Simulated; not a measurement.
These are B3LYP-D3(BJ)/def2-TZVP // B3LYP-D3(BJ)/def2-SVP values and carry that method's errors. Isolated molecules, 0 K electronic values unless said otherwise. One relaxed conformer stands for a flexible species; it need not be the lowest. B3LYP has the VWN-RPA correlation part, as in Gaussian.  In the def2 sets, heavy atoms carry core potentials.

Reference species (SMILES): `C(F)(C[Te]O)(F)F` (H–O–Te–C torsion -81°, O–Te–C–C torsion 80°) (neutral, multiplicity 1).

```yaml
LUMO: -2.25 eV
vertical ionisation energy (Delta-SCF): 8.75 eV
adiabatic ionisation energy (no zero-point term): 8.39 eV
```

After one change: the LUMO increases by 0.17 eV; the vertical ionisation energy (Delta-SCF) drops by 0.66 eV; the adiabatic ionisation energy (no zero-point term) drops by 0.57 eV.

Question: Which change was made? The new species is one of these.
(A) `CC(C)[Te]O` (C–C–Te–O torsion -42°, C–Te–O–H torsion 94°)
(B) `C=C[Te]O` (C–C–Te–O torsion -3°, C–Te–O–H torsion -87°)
(C) `O[Te]Cc1ccccc1`
(D) `CCCC[Te]O`

Answer: B, `C=C[Te]O` (C–C–Te–O torsion -3°, C–Te–O–H torsion -87°)
